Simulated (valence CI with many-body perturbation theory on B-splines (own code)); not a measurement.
# Which ion has this spectrum?

A relativistic CI+MBPT calculation for an atom or ion with 31 electrons gives these levels (× 10³ cm⁻¹):

| J | Parity | E | g |
| --- | --- | --- | --- |
| 1/2 | odd | 0.00 | 0.64 |
| 1/2 | even | 1784.6 | 2.01 |
| 3/2 | odd | 10172 | 1.32 |
| 3/2 | even | 11725 | 1.60 |
| 5/2 | even | 11865 | 1.32 |
| 3/2 | even | 12028 | 1.02 |
| 1/2 | even | 12053 | 1.31 |
| 3/2 | even | 12826 | 0.79 |
| 3/2 | odd | 13810 | 1.30 |
| 3/2 | odd | 14245 | 0.51 |
| 5/2 | odd | 14386 | 1.00 |
| 5/2 | even | 14530 | 1.19 |
| 1/2 | odd | 14584 | 0.43 |
| 3/2 | odd | 14626 | 1.22 |

The energies are calculated, and their last digits are not significant.

(1) Which is it?
A. Mc84+
B. Fl83+
C. Ts86+
D. Og87+

Answers

(1) C. Ts86+, ground level (4s^2 4p1/2) J=1/2.

Timing: the calculation behind this needed 67 s of wall time on one thread of Arm Neoverse V1. The host was shared with other jobs, which can slow a run.
